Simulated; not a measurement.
Reactions of `[F][Ge]([F])([SiH3])[Cl]`.

Gas-phase electronic energies from the program, PBE0-D4/def2-TZVP geometries. CCSD(T)/CBS adds triple-zeta CCSD(T) − MP2 to the extrapolated MP2 energy (def2 sets, frozen cores). This one scheme is used for every species, atoms too. Double bonds are as drawn, so ΔE can hold a change between cis and trans. Open shells (•) are unrestricted, without spin–orbit coupling. Spin–orbit coupling would lower the free atoms: a little for Cl, F, Si; clearly for Ge. For Ge outer-core shells are correlated without core-valence functions, so the limit isn't a true one: a few kJ/mol of doubt a bond, and 10 to 20 or more in all where bonds break to atoms. Scalar relativity is left out up to krypton. One conformer a species, not always the lowest.

(1) Order these by ΔE at CCSD(T)/CBS, lowest first. (An estimate is asked.)
A. `[F][Ge]([F])([SiH3])[Cl]` → Cl• + 2 F• + Ge• + 3 H• + Si•
B. `[F][Ge]([F])([SiH3])[Cl]` + HCl → `[F][Ge]([F])([Cl])[Cl]` + SiH₄
C. `[F][Ge]([F])([SiH3])[Cl]` + CH₄ → `[CH3][Ge]([F])([F])[SiH3]` + HCl
D. `[F][Ge]([F])([SiH3])[Cl]` + H–F → `[F][Ge]([F])([F])[Cl]` + SiH₄
E. `[F][Ge]([F])([SiH3])[Cl]` + `BOCF` → `FCOB[SiH3]` + `[F][GeH]([F])[Cl]`
F. `[F][Ge]([F])([SiH3])[Cl]` + H₂O → `O[SiH3]` + `[F][GeH]([F])[Cl]`
G. `[F][Ge]([F])([SiH3])[Cl]` → `[F][Ge][F]` + `[SiH3]Cl`
H. `[F][Ge]([F])([SiH3])[Cl]` + `C/C=C/C(F)F` → `[CH3][Ge]([F])([SiH3])[Cl]` + `F/C=C/C(F)F`

Largest T1 diagnostic: 0.015, for `[F][Ge][F]`.

Results:

(1) F (-0.57 eV), B (-0.34 eV), D (-0.21 eV), G (+0.37 eV), E (+0.54 eV), C (+0.84 eV), H (+1.20 eV), A (+26.42 eV).

Wall-clock times of runs on species here (2 to 12 atoms): PBE0-D4/def2-TZVP relaxation (18 runs), 0.65 to 61 s each on 2 to 4 threads, plus one NVIDIA H100 GPU for 2 of the runs; PBE0-D4/def2-TZVP vibrational analysis (17 runs), 0.8 s to 2.9 min each on 2 to 4 threads, plus one NVIDIA H100 GPU for one of the runs. They ran on various AMD EPYC and Arm Neoverse processors (where recorded). Some hosts and some GPUs were shared, and the program was a development build.
